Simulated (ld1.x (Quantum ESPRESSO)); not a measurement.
## BLYP PAW dataset for Ga, scalar-relativistic all-electron reference.

| Property | Result |
| --- | --- |
| Element | Ga (Z = 31) |
| Generator | ld1.x (Quantum ESPRESSO) 7.5 |
| Type | PAW |
| Functional | BLYP |
| Relativity | scalar-relativistic |
| Frozen core | [Ne] 3s2 |
| Valence charge | 19 |
| Reference configuration | 3p6 3d10 4s2 4p1 |
| Partial waves | 4s (bound): rcut 1.70, rcutus 2.00 bohr; 4s channel at 0.3 Ry: rcut 1.70, rcutus 2.00 bohr; 3p (bound): rcut 0.95, rcutus 1.05 bohr; 4p (bound): rcut 0.95, rcutus 1.05 bohr; 3d (bound): rcut 0.75, rcutus 0.80 bohr; 3d channel at -0.5 Ry: rcut 0.75, rcutus 0.80 bohr |
| Local potential | all-electron potential smoothed inside 0.65 bohr (lloc = -1) |
| Core correction | Bessel-smoothed model core inside 0.75 bohr |
| Augmentation charge | BG, radius 0.65 bohr |

All-electron outer shells of the reference configuration (BLYP, scalar-relativistic, ld1.x):

```json
{"shell": "2p", "level (eV)": "-1099.27", "outermost node (bohr)": "–", "outermost maximum (bohr)": "0.15"}
{"shell": "3s", "level (eV)": "-147.81", "outermost node (bohr)": "0.27", "outermost maximum (bohr)": "0.56"}
{"shell": "3p", "level (eV)": "-98.64", "outermost node (bohr)": "0.24", "outermost maximum (bohr)": "0.56"}
{"shell": "3d", "level (eV)": "-19.04", "outermost node (bohr)": "–", "outermost maximum (bohr)": "0.53"}
{"shell": "4s", "level (eV)": "-8.91", "outermost node (bohr)": "0.81", "outermost maximum (bohr)": "1.87"}
{"shell": "4p", "level (eV)": "-2.51", "outermost node (bohr)": "0.87", "outermost maximum (bohr)": "2.53"}
```

Results:

| Property | Result |
| --- | --- |
| Largest excitation error | +838 meV (all-electron minus pseudo) for 3p6 3d10 4s0 4p3, out of 7 test configurations |
| Lowest eigenvalue of the overlap operator | -0.26 (p channel); it is negative, so in a basis up to 400 Ry S is not positive definite and the file is unfit for use |

The ghost test of this file was not conclusive. Its overlap operator is not positive definite in a basis up to 400 Ry (lowest eigenvalue s -0.22, p -0.26), so the file is unfit for use: the generalised eigenproblem breaks down once the basis is large enough, and its test numbers describe a broken file.

Generation and tests took about 1.9 s on one core of a shared server CPU.
